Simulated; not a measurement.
The numbers below are computed, except where a source is named.
All-electron atom: Rf4+ in [Rn] 5f14.

Code: a radial shooting solver on a logarithmic mesh with Libxc functionals. Model: scalar-relativistic Kohn-Sham, LDA (Slater exchange, Perdew-Wang correlation), spin-polarised, spherical densities, finite nucleus; Fermi nuclear charge, rms radius 5.95 fm (estimated from 0.836 A^(1/3) + 0.57 fm).

Energy parts (Ry):
part                        energy
total                  -76879.7011
kinetic                 96114.5194
electron-nucleus      -199617.8563
Hartree                 27770.5736
exchange-correlation    -1146.9378

Orbitals (lengths in bohr, moments of r in powers of bohr; r(90%) holds 90 % of the orbital's charge):
orbital,occ.,eigenvalue (Ry),r(90%),<r^4>
1s,2,-11581.32,0.0212,9.885e-08
2s,2,-2278.247,0.0742,0.00001265
2p,6,-1796.780,0.0752,0.00001338
3s,2,-599.1120,0.180,0.0004457
3p,6,-469.0073,0.194,0.0005954
3d,10,-376.9497,0.184,0.0004699
4s,2,-165.2824,0.374,0.008508
4p,6,-123.0153,0.415,0.01278
4d,10,-87.95331,0.438,0.01559
4f,14,-53.39724,0.436,0.01513
5s,2,-41.37162,0.739,0.1322
5p,6,-27.59097,0.851,0.2310
5d,10,-15.32358,0.997,0.4317
5f,14,-4.15682,1.46,2.032
6s,2,-8.55664,1.61,2.953
6p,6,-5.28532,2.04,7.517

The highest occupied level is 5f at -56.556 eV. The electron density at the nucleus is 1.941e+07 e/bohr^3 (large components only). Summed over all electrons, <r^2> = 42.77 bohr^2, which gives a Langevin (diamagnetic) susceptibility term of -33.9 x 10^-6 cm^3/mol. The density falls to 0.001 e/bohr^3 at r = 3.04 bohr.

Time and hardware: the calculation behind this needed 3.7 s on one thread (processor not recorded).
